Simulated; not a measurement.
Valence configurations of Pa (all share [Rn]). Method: scalar-relativistic Kohn-Sham, PBE, spin-polarised, spherical densities, finite nucleus; open shells are filled with parallel spins first (spin-orbit coupling, left out, can overturn this in heavy ions); Fermi nuclear charge, rms radius 5.6995 fm; computed with a radial shooting solver on a logarithmic mesh with Libxc functionals. Energies are relative to 5f2 6d1 7s2; eigenvalues in eV for spin up.

valence,E (eV),moment (Bohr magnetons),e(5f),e(6d),e(7p),e(7s)
5f2 6d1 7s2,0.000,3,-2.806,-2.689,-,-4.380
5f2 6d1 7s1 7p1,2.208,5,-4.023,-3.822,-2.043,-5.413
5f3 7s2,0.605,3,-0.608,-,-,-3.930
5f2 6d1 7s1.5 7p0.5,1.175,4,-3.455,-3.296,-1.715,-4.942
5f3 6d1 7s1,1.833,5,-0.184,-1.874,-,-3.988
5f1 6d2 7s2,1.041,3,-5.453,-3.549,-,-4.813
5f1 6d2 7p2,7.072,5,-7.878,-5.573,-2.696,-
5f2 6d0.5 7s2 7p0.5,0.783,3,-3.946,-3.460,-1.739,-4.998
5f2 7s2 7p1,1.719,3,-5.078,-,-2.174,-5.576
6d3 7p2,10.384,5,-,-6.518,-2.765,-

NIST lists [Rn] 5f2 6d1 7s2 as the ground configuration; this level of theory agrees among the configurations tried. The energies are those of spherical high-spin densities, not of single terms.

Timing: 10 timed runs behind this took 0.41 to 0.65 s of wall time each (median 0.44 s), on one thread (processor not recorded).
